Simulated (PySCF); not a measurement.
**Correlation energy of Fm⁸⁵⁺ (fermium, charge +85)**

[Ne] 3s2 3p3, high-spin 4S determinant. Computed with PySCF 2.14 in an uncontracted even-tempered set (16 s from 33 bohr⁻², ratio 2.5; 13 p from 43 bohr⁻², ratio 2.5; 4 d from 160 bohr⁻², ratio 2.7; 4 f from 240 bohr⁻², ratio 2.7), with the spin-free X2C one-electron Hamiltonian (Gaussian nucleus). Frozen: 1s2; 13 electrons correlated; the 18 highest virtual orbitals of each spin left out.

```json
{"level": "CCSD", "correlation energy (mhartree)": "-619.73"}
{"level": "(T)", "correlation energy (mhartree)": "-0.21"}
{"level": "CCSD(T)", "correlation energy (mhartree)": "-619.94"}
```

Diagnostics: T1 = 5.7e-05, D1 = 0.0002, largest double amplitude 0.009.

Question: Is a single reference adequate?

Answer: Yes, within this model without spin-orbit coupling: T1 lies below 0.03 and no double amplitude reaches 0.07.

At this charge the one-electron X2C treatment keeps the bare 1/r₁₂, with no two-electron picture change or Breit term. The effect here is smaller than on the frozen 1s shell; and a scalar Hamiltonian misses the large spin-orbit splitting of the p shells, which matters for ns² → np² pairs.

Spin-orbit coupling is strong in this species, so the high-spin LS determinant is a model state.
